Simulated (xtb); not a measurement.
C₂H₈GeO, SMILES C[CH2][GeH2][OH]. All values are semi-empirical tight-binding results from xtb (GFN2-xTB unless named), good for trends rather than for accurate numbers. The structure is a stationary point at GFN2-xTB. This is a generated structure with no PubChem entry under its InChIKey; it may be hypothetical. The values are those of a single conformer.

For metal compounds this method's bond lengths and energies can be far off.

Computed properties:
```yaml
orbital_gap: 8.28 eV
zero_point_energy: 57.2 kcal/mol
G − E(el) at 298.15 K (modified RRHO): 37.7 kcal/mol
```
